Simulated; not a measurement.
Reactions of `C[O][Al]([OH])[SH]`.

Gas-phase electronic energies from the program, PBE0-D4/def2-TZVP geometries. CBS: MP2 limit from def2 TZ/QZ plus the TZ coupled-cluster correction, frozen cores. This one scheme is used for every species. Functionals use def2-TZVPP. B3LYP here is the variant with VWN-RPA as its local correlation; programs differ in this. Each species was taken in one conformer, which may not be the lowest.

```tsv
reaction	r2SCAN-D4 (kcal/mol)	ωB97X-V (kcal/mol)	B3LYP-D4 (kcal/mol)	CCSD(T)/CBS(def2) (kcal/mol)
`C[O][Al]([OH])[SH]` + H₂O → `[OH][Al]([OH])[SH]` + CH₃OH	-1.2	-1.4	-0.8	-0.7
`C[O][Al]([OH])[SH]` + `C=C1C=C1S` → `C[O][Al]([SH])[SH]` + `C=C1C=C1O`	11.1	10.3	12.1	12.5
`C[O][Al]([OH])[SH]` + H₂O → `C[O][Al]([OH])[OH]` + H₂S	-5.9	-6.6	-7.0	-5.7
`C[O][Al]([OH])[SH]` + H₂ → `C[O][AlH][SH]` + H₂O	27.6	25.5	26.3	26.0
```

Largest T1 diagnostic: 0.013, for `C=C1C=C1S`.

Wall-clock times of runs on species here: PBE0-D4/def2-TZVP vibrational analysis (9 runs), 0.15 s to 2.9 min each. They ran on 2 to 4 threads of Arm Neoverse V1 or Arm Neoverse V2 (where recorded). Some shared hosts; development build.
